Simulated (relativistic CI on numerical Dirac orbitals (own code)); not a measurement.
# Level scheme of Mt LXIII

Method of calculation: Dirac-Coulomb-Breit CI, separate exchange-only KLI orbitals for each configuration, model QED (radiative potential, 1s self-energy scaled to tabulated hydrogen-like ionisation energies), unscaled Slater integrals (own radial code, finite nucleus).

Configuration list (outside the closed core [Ar] 3d10): 4s²4p⁶4d¹⁰4f, 4s²4p⁶4d⁹4f², 4s²4p⁵4d¹⁰4f², 4s²4p⁶4d¹⁰5s, 4s²4p⁶4d¹⁰5p, 4s4p⁶4d¹⁰4f², 4s²4p⁶4d⁹4f5s, 4s²4p⁶4d¹⁰5d, 4s²4p⁶4d⁹4f5p, 4s²4p⁶4d¹⁰5f, 4s²4p⁶4d¹⁰5g, 4s²4p⁵4d¹⁰4f5s, 4s²4p⁶4d¹⁰6s, 4s²4p⁶4d⁹4f5f, 4s²4p⁶4d¹⁰6p, 4s²4p⁶4d¹⁰6d, 4s²4p⁶4d¹⁰6f, 4s4p⁶4d¹⁰5s², 4s²4p⁶4d¹⁰7s, 4s²4p⁶4d¹⁰7p, 4s4p⁶4d¹⁰4f5p, 4s²4p⁶4d¹⁰8s, 4s4p⁶4d¹⁰5s5d, 4p⁶4d¹⁰4f³, 4p⁶4d⁹4f⁴, 4p⁵4d¹⁰4f⁴, 4p⁶4d⁹4f³5s. Double excitations out of closed p, d and f shells are left out; levels of such configurations are missing from the list, as are those of other unlisted configurations, and high levels can miss mixing partners. These lack a partner that the ground configuration has and come out too high: 4s²4p⁶4d⁹4f5p, 4s²4p⁵4d¹⁰4f5s, 4s²4p⁶4d⁹4f5f.

The lowest level is 4s²4p⁶4d¹⁰4f ²F°5/2, with 100 % of that term; Hund's rules for 4s²4p⁶4d¹⁰4f give ²F° with J = 5/2, in agreement.

```tsv
No.	Configuration	Term	J	E (Ry)	%	Next component (%)	Landé g
1	4s²4p⁶4d¹⁰4f	²F°	5/2	0.0000	100		0.846
2	4s²4p⁶4d¹⁰4f	²F°	7/2	2.9616	100		1.133
3	4s²4p⁶4d⁹4f²	⁴F	5/2	27.1303	34	32 ⁴G	0.888
4	4s²4p⁶4d⁹4f²	⁴F	3/2	27.1727	84	13 ²D	0.470
5	4s²4p⁶4d⁹4f²	⁴G	7/2	27.4660	33	24 ²F	0.969
6	4s²4p⁶4d⁹4f²	²K	13/2	27.6043	45	30 ⁴K	0.972
7	4s²4p⁶4d⁹4f²	⁴H	9/2	27.8058	31	24 ²G	0.969
8	4s²4p⁶4d⁹4f²	²D	5/2	27.9553	25	23 ⁴F	1.008
9	4s²4p⁶4d⁹4f²	⁴I	11/2	27.9665	30	29 ²I	0.964
10	4s²4p⁶4d⁹4f²	⁴D	3/2	28.3106	32	19 ²P	1.104
11	4s²4p⁶4d⁹4f²	⁴G	7/2	28.3127	30	25 ²F	1.005
12	4s²4p⁶4d⁹4f²	⁴P	1/2	28.5531	53	20 ⁴D	1.778
13	4s²4p⁶4d⁹4f²	²H	9/2	28.6112	30	27 ²G	0.998
14	4s²4p⁶4d⁹4f²	²D	5/2	29.6865	32	20 ⁴D	1.188
15	4s²4p⁶4d⁹4f²	⁴F	7/2	29.9604	41	24 ⁴D	1.169
16	4s²4p⁶4d⁹4f²	⁴K	15/2	30.2537	70	25 ²K	1.079
17	4s²4p⁶4d⁹4f²	⁴F	9/2	30.2820	40	39 ⁴G	1.192
18	4s²4p⁶4d⁹4f²	⁴F	5/2	30.3354	47	36 ²F	0.963
19	4s²4p⁶4d⁹4f²	⁴H	11/2	30.4826	51	30 ⁴G	1.144
20	4s²4p⁶4d⁹4f²	²G	7/2	30.5443	38	32 ⁴D	1.093
21	4s²4p⁶4d⁹4f²	⁴H	13/2	30.6001	36	34 ²I	1.116
22	4s²4p⁶4d⁹4f²	²H	9/2	30.7739	46	31 ²G	0.997
23	4s²4p⁶4d⁹4f²	²L	17/2	30.8083	74	26 ⁴K	1.079
24	4s²4p⁶4d⁹4f²	⁴D	5/2	30.8231	33	31 ²F	1.143
25	4s²4p⁶4d⁹4f²	⁴I	13/2	30.8569	41	27 ²K	1.054
26	4s²4p⁶4d⁹4f²	²H	11/2	30.9150	36	27 ²I	1.054
27	4s²4p⁶4d⁹4f²	²D	3/2	30.9250	55	18 ²P	0.928
28	4s²4p⁶4d⁹4f²	⁴G	9/2	30.9303	52	21 ²H	1.105
29	4s²4p⁶4d⁹4f²	²G	7/2	30.9460	26	25 ²F	1.091
30	4s²4p⁶4d⁹4f²	⁴D	1/2	31.0629	45	43 ²P	0.589
31	4s²4p⁶4d⁹4f²	⁴P	3/2	31.3380	44	32 ²D	1.228
32	4s²4p⁶4d⁹4f²	⁴H	11/2	31.3614	58	19 ²H	1.100
33	4s²4p⁶4d⁹4f²	⁴D	7/2	31.5368	33	30 ²G	1.114
34	4s²4p⁶4d⁹4f²	²H	9/2	31.5637	44	35 ²G	1.033
35	4s²4p⁶4d⁹4f²	²D	5/2	31.8243	35	19 ⁴F	1.163
36	4s²4p⁶4d⁹4f²	²K	15/2	31.8666	61	26 ⁴I	1.075
37	4s²4p⁶4d⁹4f²	⁴F	9/2	31.9248	41	29 ²G	1.133
38	4s²4p⁶4d⁹4f²	²I	13/2	32.0138	57	22 ⁴H	1.071
39	4s²4p⁶4d⁹4f²	²H	11/2	32.0792	51	36 ²I	1.036
40	4s²4p⁶4d⁹4f²	⁴F	7/2	32.1619	54	31 ²F	1.194
41	4s²4p⁶4d⁹4f²	²P	1/2	32.1995	45	32 ⁴P	1.487
42	4s²4p⁶4d⁹4f²	²P	3/2	32.2673	33	23 ⁴D	1.239
43	4s²4p⁶4d⁹4f²	⁴P	5/2	32.3590	41	37 ²F	1.212
44	4s²4p⁶4d⁹4f²	⁴G	5/2	32.5969	38	25 ²F	0.865
45	4s²4p⁶4d⁹4f²	⁴K	17/2	33.1961	74	26 ²L	1.136
46	4s²4p⁶4d⁹4f²	²D	3/2	33.2902	37	28 ⁴F	0.855
47	4s²4p⁶4d⁹4f²	²G	7/2	33.3323	47	30 ⁴H	0.869
48	4s²4p⁶4d⁹4f²	²F	7/2	33.4568	49	23 ²G	1.117
49	4s²4p⁶4d⁹4f²	⁴H	13/2	33.5904	55	40 ²I	1.144
50	4s²4p⁶4d⁹4f²	²H	11/2	33.6835	49	39 ⁴G	1.134
51	4s²4p⁶4d⁹4f²	²G	9/2	33.8939	52	30 ⁴F	1.141
52	4s²4p⁶4d⁹4f²	⁴I	15/2	33.9187	54	40 ²K	1.120
53	4s²4p⁶4d⁹4f²	²H	11/2	34.0216	45	36 ⁴G	1.118
54	4s²4p⁶4d⁹4f²	²P	3/2	34.0696	44	34 ²D	1.126
55	4s²4p⁶4d⁹4f²	²D	5/2	34.1358	47	26 ²F	1.160
56	4s²4p⁶4d⁹4f²	⁴H	13/2	34.6918	47	41 ²I	1.124
57	4s²4p⁶4d⁹4f²	²F	7/2	34.8455	51	22 ⁴D	1.147
58	4s²4p⁶4d⁹4f²	²G	9/2	34.8956	45	40 ⁴F	1.162
59	4s²4p⁶4d⁹4f²	²P	1/2	35.1816	55	26 ²S	1.116
60	4s²4p⁶4d⁹4f²	²P	3/2	35.3044	42	34 ²D	1.175
61	4s²4p⁶4d⁹4f²	²H	9/2	35.4122	31	30 ⁴F	1.092
62	4s²4p⁶4d⁹4f²	⁴F	7/2	35.8359	24	21 ²G	1.118
63	4s²4p⁶4d⁹4f²	²D	5/2	36.0134	37	26 ⁴P	1.190
64	4s²4p⁶4d⁹4f²	²D	5/2	36.2072	55	18 ⁴D	1.201
65	4s²4p⁶4d⁹4f²	⁴K	11/2	36.8745	64	31 ²I	0.822
66	4s²4p⁶4d⁹4f²	²F	5/2	37.3404	49	31 ⁴G	0.824
67	4s²4p⁶4d⁹4f²	⁴I	9/2	37.4980	47	42 ²H	0.834
68	4s²4p⁶4d⁹4f²	⁴H	7/2	37.8400	50	43 ²G	0.789
69	4s²4p⁶4d⁹4f²	²P	1/2	38.0366	57	23 ⁴D	0.821
70	4s²4p⁶4d⁹4f²	²D	3/2	39.3263	44	34 ⁴F	0.765
```

Energies count from the lowest computed level; ° marks odd parity.

The mean weight of the leading LS term, summed over parents, in these 70 levels is 47 %, and that of the leading jj configuration (from the same eigenvectors) 96 %, so jj coupling describes them better and the LS labels are nominal.

At this charge energies of transitions that change n are usually good to better than 1 %, and those within a shell (Δn = 0) to a few per cent.

LS names give the leading component of a level, which can be under half, so a name can repeat, a term be missing and a line seem to break the LS rules.

Run time: the calculation behind this took 3.7 s of wall time on one thread of Arm Neoverse V1. The host was shared with other jobs, which can slow a run.
